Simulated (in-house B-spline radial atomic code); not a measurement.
## Ionising Cm VI (Cm5+) with different functionals

Computed with an all-electron radial atomic-structure program (B-spline basis): scalar-relativistic (spin-free X2C) Hamiltonian, Fermi nucleus of rms radius 5.81532 fm, spin-polarised at highest spin, spherical fractional occupations for the functionals, and exact exchange of hybrids averaged over the configuration. The ionisation energy is the difference of two self-consistent energies, [Rn] 5f5 → [Rn] 5f4, without Breit or QED terms; ε is the level of the shell that loses the electron (its least bound occupied spin orbital). There is no spin-orbit coupling in this Hamiltonian.

| method | rung | ΔSCF (eV) | -ε(5f) (eV) |
| --- | --- | --- | --- |
| PBE0 | global hybrid | 72.66 | 66.60 |
| B3LYP | global hybrid | 72.56 | 65.96 |
| TPSSh | global hybrid | 72.70 | 65.04 |
| BHandHLYP | global hybrid | 72.16 | 68.80 |
| r2SCAN0 | global hybrid | 72.83 | 66.80 |
| B97-1 | global hybrid | 72.61 | 66.11 |
| HSE06 | range-separated hybrid | 72.63 | 66.16 |
| wB97X | range-separated hybrid | ? | ? |
| CAM-B3LYP | range-separated hybrid | ? | ? |
| LC-wPBE | range-separated hybrid | 72.63 | 69.24 |

(1) What does wB97X give?

(2) What does CAM-B3LYP give?

(3) Among the functionals, which spreads more, the ΔSCF values or the orbital energies?

(4) How do they compare with the NIST value?

## Answers

(1) ΔSCF 72.49 eV, and -ε(5f) = 69.01 eV.

(2) ΔSCF 72.46 eV, and -ε(5f) = 67.87 eV.

(3) The orbital energies: ΔSCF values span about 0.67 eV and the orbital energies 4.20 eV; here energy differences depend much less on the functional than eigenvalues do.

(4) NIST lists 69 eV ± 2 (tabulated theory, ground level to ground level). Errors run from +3.06 to +3.73 eV; all lie within about twice that uncertainty, so the table can't rank the methods.

Timing: 10 timed runs behind this needed 0.43 to 2.6 s of wall time each (median 0.57 s), on one thread (processor not recorded).
